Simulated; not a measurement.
Results of a calculation; reference values are marked as such.
Species: Es VII. Configuration: [Rn] 5f7 (the NIST ground configuration). Level of theory: scalar-relativistic Kohn-Sham, PBE, spin-unpolarised, spherical densities, point nucleus (a radial shooting solver on a logarithmic mesh with Libxc functionals). Some entries of the table are withheld. Estimate them.

| orbital | occ. | eigenvalue (Ry) | <r^2> (bohr^2) |
|---|---|---|---|
| 1s | 2 | -10250.43 | (1) |
| 2s | 2 | -1977.752 | 0.003113 |
| 2p | 6 | -1594.197 | (2) |
| 3s | 2 | -515.6712 | 0.01999 |
| 3p | 6 | -411.1283 | 0.02219 |
| 3d | 10 | -331.3825 | 0.01861 |
| 4s | 2 | -141.6372 | (3) |
| 4p | 6 | -107.6380 | 0.1085 |
| 4d | 10 | -77.26164 | (4) |
| 4f | 14 | -46.35864 | 0.1116 |
| 5s | 2 | -37.39398 | 0.3707 |
| 5p | 6 | -26.49722 | 0.4767 |
| 5d | 10 | (5) | 0.6343 |
| 6s | 2 | -10.05956 | 1.626 |
| 6p | 6 | -7.17586 | 2.332 |
| 5f | 7 | -6.37221 | (6) |

Answer. 
(1) 1s <r^2> (bohr^2): 0.0002103
(2) 2p <r^2> (bohr^2): 0.002917
(3) 4s <r^2> (bohr^2): 0.09080
(4) 4d <r^2> (bohr^2): 0.1174
(5) 5d eigenvalue (Ry): -16.06657
(6) 5f <r^2> (bohr^2): 1.142

The calculation behind this took 0.19 s of wall time on one thread (processor not recorded).
